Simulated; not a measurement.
A trace of molecular dynamics of CH₅AlCl₂O (10 atoms, charge 0, multiplicity 1).

All numbers below come from an electronic-structure code, UKS B3LYP-D4/6-31G.

* ensemble: NVE (velocity Verlet)
* starting velocities drawn for: 100 K
* seed: 915168

```json
{"time (fs)": "0.0", "T (K)": "100", "potential energy less start (eV)": "0.000", "conserved less start (meV/atom)": "0.00"}
{"time (fs)": "3.0", "T (K)": "259", "potential energy less start (eV)": "-0.164", "conserved less start (meV/atom)": "0.04"}
{"time (fs)": "6.0", "T (K)": "784", "potential energy less start (eV)": "-0.708", "conserved less start (meV/atom)": "-0.07"}
{"time (fs)": "9.0", "T (K)": "1212", "potential energy less start (eV)": "-1.149", "conserved less start (meV/atom)": "0.02"}
{"time (fs)": "12.0", "T (K)": "1300", "potential energy less start (eV)": "-1.242", "conserved less start (meV/atom)": "-0.18"}
{"time (fs)": "15.0", "T (K)": "1306", "potential energy less start (eV)": "-1.249", "conserved less start (meV/atom)": "-0.13"}
{"time (fs)": "18.0", "T (K)": "1311", "potential energy less start (eV)": "-1.251", "conserved less start (meV/atom)": "0.08"}
{"time (fs)": "21.0", "T (K)": "1183", "potential energy less start (eV)": "-1.123", "conserved less start (meV/atom)": "-0.24"}
{"time (fs)": "24.0", "T (K)": "890", "potential energy less start (eV)": "-0.816", "conserved less start (meV/atom)": "0.08"}
{"time (fs)": "27.0", "T (K)": "1192", "potential energy less start (eV)": "-1.132", "conserved less start (meV/atom)": "-0.35"}
{"time (fs)": "30.0", "T (K)": "1336", "potential energy less start (eV)": "-1.283", "conserved less start (meV/atom)": "-0.54"}
{"time (fs)": "33.0", "T (K)": "1231", "potential energy less start (eV)": "-1.169", "conserved less start (meV/atom)": "0.01"}
{"time (fs)": "36.0", "T (K)": "1574", "potential energy less start (eV)": "-1.531", "conserved less start (meV/atom)": "-0.63"}
{"time (fs)": "39.0", "T (K)": "1102", "potential energy less start (eV)": "-1.038", "conserved less start (meV/atom)": "-0.21"}
{"time (fs)": "42.0", "T (K)": "962", "potential energy less start (eV)": "-0.891", "conserved less start (meV/atom)": "0.05"}
{"time (fs)": "45.0", "T (K)": "1234", "potential energy less start (eV)": "-1.177", "conserved less start (meV/atom)": "-0.37"}
{"time (fs)": "48.0", "T (K)": "1113", "potential energy less start (eV)": "-1.050", "conserved less start (meV/atom)": "-0.18"}
{"time (fs)": "51.0", "T (K)": "740", "potential energy less start (eV)": "-0.660", "conserved less start (meV/atom)": "0.18"}
{"time (fs)": "54.0", "T (K)": "1322", "potential energy less start (eV)": "-1.268", "conserved less start (meV/atom)": "-0.46"}
{"time (fs)": "57.0", "T (K)": "1370", "potential energy less start (eV)": "-1.314", "conserved less start (meV/atom)": "-0.01"}
{"time (fs)": "60.0", "T (K)": "1121", "potential energy less start (eV)": "-1.055", "conserved less start (meV/atom)": "0.03"}
{"time (fs)": "63.0", "T (K)": "1329", "potential energy less start (eV)": "-1.273", "conserved less start (meV/atom)": "-0.20"}
{"time (fs)": "66.0", "T (K)": "1561", "potential energy less start (eV)": "-1.510", "conserved less start (meV/atom)": "0.11"}
{"time (fs)": "69.0", "T (K)": "1501", "potential energy less start (eV)": "-1.450", "conserved less start (meV/atom)": "-0.20"}
{"time (fs)": "72.0", "T (K)": "1504", "potential energy less start (eV)": "-1.454", "conserved less start (meV/atom)": "-0.21"}
```

Can this run be trusted? Judge the integration.

The conserved energy stayed within 0.78 meV per atom of its start (net change -0.21 meV per atom), so the integration is sound. The system heated up, since it started high on the potential surface and ran downhill. A run of 0.072 ps of so small a system gives no equilibrium averages. The orbitals stay closed-shell, which can raise the energy where a bond breaks towards radicals; this wasn't checked here. Limits of this set-up: no polarisation functions. The time step was 0.5 fs.

Time of the run: 16 min on 1 thread of Arm Neoverse V1 (shared host), peak memory 0.23 GiB.
